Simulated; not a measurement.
Reaction (cleavage of the B–Ge bond): `F[B](Cl)[GeH3]` + `CC(C)N` → `CC(C)NB(F)Cl` + GeH₄

Program: an electronic-structure code. Geometries: PBE0-D4/def2-TZVP. ΔE: electronic, gas phase. CCSD(T)/CBS adds triple-zeta CCSD(T) − MP2 to the extrapolated MP2 energy (def2 sets, frozen cores). DFT in def2-TZVPP. For Ge outer-core shells are correlated without core-valence functions, which leaves a few kJ/mol of doubt a bond. Scalar relativity is left out up to krypton. One conformer a species, not always the lowest.

| level | ΔE (eV) |
| --- | --- |
| PBE0-D4 | -1.44 |
| ωB97M-V | -1.48 |
| r2SCAN | -1.45 |
| CCSD/CBS(def2) | -1.43 |

(1) What does CCSD(T)/CBS give? (Best estimate.)

Largest T1 diagnostic among the species: 0.013.

## Answers

(1) Computed: -1.42 eV. The listed levels differ from it by -0.02, -0.06, -0.03, -0.01 eV.

In def2-TZVPP, CCSD(T) changes the Hartree–Fock value by +0.11 eV (the triples alone add +0.01 eV) and MP2 changes it by +0.07 eV. The D4 term adds −0.05 eV with B3LYP and −0.03 eV with PBE0; it sums over pairs of atoms, weighted by their polarisabilities, and B3LYP, whose exchange is more repulsive, gets the larger term.

B3LYP here is the variant with VWN-RPA as its local correlation; programs differ in this.

CCSD(T)/CBS has its own doubt, a few kJ/mol and more with outer-core shells, so smaller differences from it don't rank the levels.

Wall-clock times of runs on species here (5 to 15 atoms): PBE0-D4/def2-TZVPP single point (4 runs), 0.7 to 2.9 s each on 2 to 4 threads, plus one NVIDIA H100 GPU for one of the runs; PBE0-D4/def2-TZVP vibrational analysis (3 runs), 17 s to 1.7 min each on 2 to 4 threads. They ran on AMD EPYC 7R13 or Arm Neoverse V2 (where recorded). Some hosts and some GPUs were shared, and the program was a development build.
